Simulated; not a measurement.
Two structures of CH5ClMgO, singlet, reached by relaxing down either side of one saddle point (PBE0-D4/def2-TZVP). Energies are electronic, without zero-point energy. Program: an electronic-structure code. Basis: def2-TZVPP and def2-QZVPP. Cores are frozen in the correlated methods. The outer core shell of Li, Na, Mg and K is correlated. The def2 sets are not built for correlating such inner shells, so the correlated values are less sure here. Extrapolation: Hartree–Fock as exp(−7.88 √X), correlation as X^−2.97. First:

```tsv
atom	x (Å)	y (Å)	z (Å)
Mg1	-1.0234	0.2302	1.0728
O2	-0.0637	0.1146	-0.3982
C3	0.4653	0.1513	-1.6702
Cl4	-2.4444	0.5191	2.7070
H5	0.7867	-0.7637	1.8848
H6	0.4069	-0.7338	2.5378
H7	0.6970	-0.8579	-2.0392
H8	1.3994	0.7299	-1.7013
H9	-0.2239	0.6102	-2.3934
```

Second:

```csv
atom,x (Å),y (Å),z (Å)
Mg1,-0.6167,-0.1054,1.7743
O2,0.5392,-0.2535,0.0861
C3,0.2613,0.1531,-1.2596
Cl4,-2.4501,0.8836,0.9820
H5,1.4080,-0.6584,0.1554
H6,0.3277,-0.7975,3.0192
H7,0.2695,-0.7117,-1.9249
H8,0.9928,0.8925,-1.5895
H9,-0.7318,0.5972,-1.2431
```

(1) Which bonds change from the first to the second?

(2) Give the saddle point's structure and its height above each. (Judge from chemistry; the value comes from the calculation.)

No T1 diagnostic of these runs exceeds 0.011.

## Answers

(1) CH₃ClMgO ([CH3][O][Mg][Cl]) + H₂ → MgHCl ([MgH][Cl]) + CH₄O ([CH3][OH]) (still joined by a long Mg–O bond); bonds formed: Mg1–H6, O2–H5; bonds broken: H5–H6; bonds weakened to dative contacts: Mg1–O2.

(2) The calculation gives: 0.722 eV above the first and 0.592 eV above the second (CCSD(T) at an estimated basis limit (MP2 extrapolated from triple and quadruple zeta, plus CCSD(T) − MP2 in triple zeta)).
Mg1  (-0.972, 0.107, 1.515)
O2  (0.064, -0.012, -0.067)
C3  (0.511, 0.069, -1.394)
Cl4  (-2.849, 0.737, 2.445)
H5  (0.684, -0.485, 0.870)
H6  (0.679, -0.701, 1.901)
H7  (0.686, -0.929, -1.807)
H8  (1.440, 0.645, -1.456)
H9  (-0.243, 0.568, -2.008)
(Å)

Labels in which every atom is bracketed show which atoms are joined, not bond orders.

For scale, one of the runs: CCSD(T)/def2-TZVPP, 206 basis functions, launched by `dft run in.yaml --threads 4 --pin off --events-out ev --progress --plain --max-ram 9574MiB`. The run took 50 s on 4 CPU threads of an Intel Xeon Platinum 8259CL (shared host), with 3 GiB of host memory at its peak.
